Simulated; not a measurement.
Reactions of C₂H₄AlCl (`[AlH2][CH]=CCl`).

Isolated molecules relaxed with PBE0-D4/def2-TZVP; ΔE leaves out vibrations. CBS: MP2 limit from def2 TZ/QZ plus the TZ coupled-cluster correction, frozen cores. This one scheme is used for every species. Double bonds are as drawn, so ΔE can hold a change between cis and trans. DFT in def2-TZVPP. One conformer a species, not always the lowest.

```json
{"reaction": "`[AlH2]/[CH]=C/Cl` + H₂ → `C=CCl` + `[AlH3]`", "CCSD(T)/CBS(def2) (eV)": "0.05"}
{"reaction": "`[AlH2]/[CH]=C/Cl` + `C[NH][AlH2]` → `C[N]([AlH2])[AlH2]` + `C=CCl`", "CCSD(T)/CBS(def2) (eV)": "?"}
{"reaction": "`[AlH2]/[CH]=C/Cl` + `CCN` → `CC[NH][AlH2]` + `C=CCl`", "CCSD(T)/CBS(def2) (eV)": "-0.83"}
{"reaction": "`[AlH2]/[CH]=C/Cl` + `C=CF` → `F/C=[CH]/[AlH2]` + `C=CCl`", "CCSD(T)/CBS(def2) (eV)": "-0.04"}
{"reaction": "`[AlH2]/[CH]=C/Cl` + `O[SiH](O)[SiH3]` → `O[SiH]([SiH3])[O][AlH2]` + `C=CCl`", "CCSD(T)/CBS(def2) (eV)": "?"}
{"reaction": "`[AlH2]/[CH]=C/Cl` + `OP[SiH3]` → `O[P]([AlH2])[SiH3]` + `C=CCl`", "CCSD(T)/CBS(def2) (eV)": "-0.25"}
```

Q: Fill in the missing values. (Estimate.)

A: the program gave: `[AlH2]/[CH]=C/Cl` + `C[NH][AlH2]` → `C[N]([AlH2])[AlH2]` + `C=CCl`: -0.68 eV; `[AlH2]/[CH]=C/Cl` + `O[SiH](O)[SiH3]` → `O[SiH]([SiH3])[O][AlH2]` + `C=CCl`: -1.48 eV.

Largest T1 diagnostic: 0.014, for `O[P]([AlH2])[SiH3]`.

Wall-clock times of runs on species here (2 to 12 atoms): PBE0-D4/def2-TZVPP single point (14 runs), 0.05 to 6 s each on 2 to 4 threads; PBE0-D4/def2-TZVP vibrational analysis (14 runs), 0.15 s to 3.7 min each on 2 to 4 threads, plus one NVIDIA H100 GPU for one of the runs. They ran on various AMD EPYC, Arm Neoverse and Intel Xeon processors (where recorded). Some hosts and some GPUs were shared, and the program was a development build.
